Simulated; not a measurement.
CH₃AlO₂S, SMILES `O=[C](S)[AlH][OH]`. Charge 0, multiplicity 1.

Z-matrix (Å, degrees):
```
C
S 1 1.811
Al 1 2.013 2 120.5
O 1 1.203 2 119.0 3 -178.7
H 2 1.343 1 95.4 3 -2.3
O 3 1.688 1 119.5 2 -28.2
H 3 1.569 1 121.1 2 152.5
H 6 0.955 3 127.7 1 -8.2
```

(1) What are the harmonic wavenumbers in cm⁻¹ at PBE0-D4/def2-TZVP (finite differences of forces, unscaled)? (Estimate.)

(2) Is this a minimum?

(3) Give the ideal-gas thermochemistry at 298.15 K and 1 bar (rigid rotor, harmonic oscillator; point group C1, symmetry number 1).

Answers

(1) The calculation gave: 47, 84, 196, 294, 326, 356, 426, 440, 521, 563, 650, 763, 875, 971, 1740, 1992, 2705, 3973.

(2) Yes, all 18 modes are real.

(3) Zero-point energy 101.2 kJ/mol; H(298) − E = 123.3 kJ/mol; entropy 359.5 J/(mol·K), of which translation 167.0, rotation 115.3, vibration 77.2; G(298) − E = 16.1 kJ/mol. Modes under 100 cm⁻¹ are hindered rotations or soft bends, so the harmonic entropy is rough.

Wall-clock times of runs on this molecule (8 atoms): PBE0-D4/def2-TZVP relaxation, 48 s; PBE0-D4/def2-TZVP vibrational analysis, 2.7 min. They ran on 2 threads of Arm Neoverse V1. The hosts were shared with other jobs. The program was a development build.
